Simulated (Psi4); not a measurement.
Psi4 was given this input:
```
memory 2 GB

molecule mol {
0 1
Cl    2.164304    0.650631   -0.024884
C     0.968681   -0.568927   -0.034553
C    -0.332364   -0.292371   -0.001418
Cl   -0.967282    1.297247    0.054353
Cl   -1.500229   -1.550861   -0.012694
H     1.336608   -1.581513   -0.069361
}

set {
  basis def2-sv(p)
  reference rks
}

energy('b3lyp')
print_variables()
```

Task: Estimate the number of basis functions that Psi4 with B3LYP/def2-SV(P) returns for this input.

Result: 84

Task: What nuclear repulsion energy does B3LYP/def2-SV(P) give?

Result: 319.6643 Eh

Task: Predict the dipole moment from B3LYP/def2-SV(P).

Result: 0.80 D

Task: What total energy does B3LYP/def2-SV(P) give?

Result: -1456.9200 Eh
